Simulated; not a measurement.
Program: an electronic-structure code.

The input (input.yaml):

```yaml
crystal:
  lattice:
    - [0.0, 5.43, 5.43]
    - [5.43, 0.0, 5.43]
    - [5.43, 5.43, 0.0]
  atoms:
    - { symbol: Si, position: [-0.01296733, 0.00531734, 0.00413861] }
    - { symbol: Si, position: [0.1213255, 0.12916149, 0.12826842] }
    - { symbol: Si, position: [0.00144993, -0.00375528, 0.50144144] }
    - { symbol: Si, position: [0.12160259, 0.12913672, 0.6216004] }
    - { symbol: Si, position: [0.00128195, 0.50241086, -0.0044171] }
    - { symbol: Si, position: [0.12116544, 0.62317833, 0.12813922] }
    - { symbol: Si, position: [0.00134198, 0.5024014, 0.50133259] }
    - { symbol: Si, position: [0.12502194, 0.62565298, 0.62501093] }
    - { symbol: Si, position: [0.50390328, 0.00501093, 0.00389582] }
    - { symbol: Si, position: [0.62427004, 0.12684764, 0.12427348] }
    - { symbol: Si, position: [0.50414468, 0.00531157, 0.48703388] }
    - { symbol: Si, position: [0.62827704, 0.12916061, 0.62132059] }
    - { symbol: Si, position: [0.5037926, 0.48933265, 0.00378042] }
    - { symbol: Si, position: [0.62815928, 0.62289027, 0.12814884] }
    - { symbol: Si, position: [0.49559361, 0.50241038, 0.5012721] }
    - { symbol: Si, position: [0.62815014, 0.62317375, 0.62115854] }
    - { symbol: Ti, position: [0.37458053, 0.87639576, 0.8745779] }
basis:
  ecutwfc: 420.0
kpoints:
  mp_grid: { grid: [2, 2, 2] }
hamiltonian:
  xc: pbe
  dispersion: d3bj
  pseudopotentials: { kind: paw, paw: { folder: soft_1 } }
scf:
  occupations: { method: fermi_dirac, width: 0.02 }
  lower_state_search: "off"
  max_iter: 63
neb:
  images: 5
  f_tol: 0.03
  initial_path: idpp
  max_iterations: 8
  optimiser: fire
  final_atoms:
    - { symbol: Si, position: [-0.00057827, 0.00119091, -0.00057359] }
    - { symbol: Si, position: [0.1230872, 0.12443895, 0.1230935] }
    - { symbol: Si, position: [0.00316391, 0.00397481, 0.49618676] }
    - { symbol: Si, position: [0.12306945, 0.1245135, 0.62884872] }
    - { symbol: Si, position: [0.00282527, 0.4976756, 0.0028352] }
    - { symbol: Si, position: [0.12302658, 0.63052456, 0.12303115] }
    - { symbol: Si, position: [0.00279558, 0.49773471, 0.49624722] }
    - { symbol: Si, position: [0.1371767, 0.62194586, 0.62018224] }
    - { symbol: Si, position: [0.49618105, 0.00397306, 0.00317212] }
    - { symbol: Si, position: [0.62884398, 0.12451388, 0.12307483] }
    - { symbol: Si, position: [0.49619119, 0.00400415, 0.49619628] }
    - { symbol: Si, position: [0.62071649, 0.13746445, 0.62072223] }
    - { symbol: Si, position: [0.49624289, 0.49773505, 0.00280251] }
    - { symbol: Si, position: [0.62017511, 0.62194429, 0.1371867] }
    - { symbol: Si, position: [0.49992053, 0.49992953, 0.49993202] }
    - { symbol: Si, position: [0.620301, 0.62193846, 0.62030678] }
    - { symbol: Ti, position: [0.74973682, 0.75047706, 0.74974478] }
  order_check: true
  spring: -5.0
```

Run as:

```bash
$ dft run input.yaml --threads 1 --pin off --max-ram 3072MiB --backend cpu --events-out ev --progress --plain --runs-dir out
```

Task: Does this input run?

Result: The program refused the input.

```
Error: invalid value for `neb.spring`: must be finite and > 0; got -5 eV/Å²
```

Timing: the PBE-D3(BJ) path search behind this (17 atoms in its input) lasted 0.03 s of wall time on one thread of Arm Neoverse V2. The host was shared, and the program was a development build.
